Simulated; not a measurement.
Basis-set extrapolation for C7H14O, SMILES `C[C@@H]1CCC[C@@H](O)C1` (PBE0-D4/def2-TZVP geometry, frozen core). Multiplicity 1, RHF reference.

|  | def2-TZVPP | def2-QZVPP |
| --- | --- | --- |
| HF | -348.230312 | -348.246255 |
| MP2 correlation | -1.452086 | -1.546563 |
| CCSD(T) correlation | -1.581486 | not run |

Energies in hartree. Use E(X) = E(∞) + A·exp(−7.88·√X) for Hartree–Fock and E(X) = E(∞) + B·X^(−2.97) for correlation, with X = 3 and 4, and add CCSD(T) minus MP2 of the smaller set to the MP2 limit.

Problem. What is the CCSD(T) energy at the basis-set limit?

Solution. HF limit: -348.246255 + (-0.015943) × 0.13774 = -348.24845. MP2 limit: -1.546563 + (-0.094477) × 0.74074 = -1.61655. Higher-order term: -1.581486 − (-1.452086) = -0.12940. Total: -349.99440 hartree, 4.97 eV below CCSD(T)/def2-TZVPP.

Wall times of runs on this molecule (22 atoms): PBE0-D4/def2-TZVPP single point, 2.4 s; CCSD(T)/def2-TZVPP single point, 39 s. They ran on one NVIDIA H100 GPU, with 2 threads of AMD EPYC 7R13. The hosts and some GPUs were shared, and the program was a development build.
